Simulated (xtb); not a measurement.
xtb input (GFN2-xTB):

```bash
xtb mol.xyz --gfn 2 --sp --chrg 2 --uhf 1
```
mol.xyz:
```
6

Al     0.00014859    -0.10214327     0.06835206
C     -0.00216366     1.48733853    -0.99529469
H     -0.73084970     2.18583221    -0.57908772
H     -0.27443525     1.22291216    -2.01903874
H      0.99752483     1.92570497    -0.97157135
F      0.00209004    -1.43673534     0.96143213
```

End of the output:

```
         :::::::::::::::::::::::::::::::::::::::::::::::::::::
         ::                     SUMMARY                     ::
         :::::::::::::::::::::::::::::::::::::::::::::::::::::
         :: total energy              -8.233151748961 Eh    ::
         :: gradient norm              0.060658847426 Eh/a0 ::
         :: HOMO-LUMO gap              4.234731091032 eV    ::
         ::.................................................::
         :: SCC energy                -8.317660479904 Eh    ::
         :: -> isotropic ES            0.514405208908 Eh    ::
         :: -> anisotropic ES         -0.041335593633 Eh    ::
         :: -> anisotropic XC         -0.011676694732 Eh    ::
         :: -> dispersion             -0.001154303203 Eh    ::
         :: repulsion energy           0.084508730943 Eh    ::
         :: add. restraining           0.000000000000 Eh    ::
         :: total charge               2.000000000000 e     ::
         :::::::::::::::::::::::::::::::::::::::::::::::::::::

           -------------------------------------------------
          |                Property Printout                |
           -------------------------------------------------

    * Orbital Energies and Occupations

         #    Occupation            Energy/Eh            Energy/eV
      -------------------------------------------------------------
         1        2.0000           -1.3265963             -36.0985
         2        2.0000           -1.1142679             -30.3208
         3        2.0000           -1.0371544             -28.2224
         4        2.0000           -1.0244431             -27.8765
         5        2.0000           -1.0244431             -27.8765
         6        1.9969           -0.9891290             -26.9156
         7        1.9969           -0.9891290             -26.9156
         8        1.0061           -0.9787926             -26.6343 (HOMO)
         9                         -0.8231691             -22.3996 (LUMO)
Note: The following floating-point exceptions are signalling: IEEE_DENORMAL
normal termination of xtb
        10                         -0.6797989             -18.4983
        11                         -0.6797989             -18.4983
        12                         -0.6400988             -17.4180
        13                         -0.6400988             -17.4180
        14                         -0.4941731             -13.4471
        15                         -0.4941731             -13.4471
        16                         -0.3106517              -8.4533
        17                         -0.2441497              -6.6437
        18                         -0.2441497              -6.6437
        19                         -0.1484756              -4.0402
        20                          0.7420297              20.1917
      -------------------------------------------------------------
                  HL-Gap            0.1556235 Eh            4.2347 eV
             Fermi-level           -0.9423055 Eh          -25.6414 eV

     #   Z          covCN         q      C6AA      α(0)
     1  13 Al       1.519     0.873   178.210    32.916
     2   6 C        3.617    -0.096    22.853     6.896
     3   1 H        0.925     0.350     0.577     1.188
     4   1 H        0.925     0.350     0.577     1.188
     5   1 H        0.925     0.350     0.577     1.188
     6   9 F        0.672     0.172     8.034     3.346

 Mol. C6AA /au·bohr⁶  :        503.427226
 Mol. C8AA /au·bohr⁸  :      29376.097126
 Mol. α(0) /au        :         46.723040

Wiberg/Mayer (AO) data.
largest (>0.10) Wiberg bond orders for each atom

 ---------------------------------------------------------------------------
     #   Z sym  total        # sym  WBO       # sym  WBO       # sym  WBO
 ---------------------------------------------------------------------------
     1  13 Al   3.031 --     6 F    1.677     2 C    1.059
     2   6 C    3.507 --     1 Al   1.059     3 H    0.767     5 H    0.767
                             4 H    0.767     6 F    0.148
     3   1 H    0.875 --     2 C    0.767
     4   1 H    0.875 --     2 C    0.767
     5   1 H    0.875 --     2 C    0.767
     6   9 F    1.855 --     1 Al   1.677     2 C    0.148
 ---------------------------------------------------------------------------

Topologies differ in total number of bonds
Writing topology from bond orders to xtbtopo.mol

molecular dipole:
                 x           y           z       tot (Debye)
 q only:       -0.004       2.624      -1.756
   full:       -0.004       2.628      -1.759       8.038
molecular quadrupole (traceless):
                xx          xy          yy          xz          yz          zz
 q only:       -7.980      -0.024       8.555       0.016     -11.065      -0.575
  q+dip:       -8.498      -0.026       9.111       0.017     -11.783      -0.613
   full:       -5.175      -0.016       5.548       0.010      -7.175      -0.373

           -------------------------------------------------
          | TOTAL ENERGY               -8.233151748961 Eh   |
          | GRADIENT NORM               0.060658847426 Eh/α |
          | HOMO-LUMO GAP               4.234731091032 eV   |
           -------------------------------------------------

------------------------------------------------------------------------
------------------------------------------------------------------------
 total:
 SCF:
```
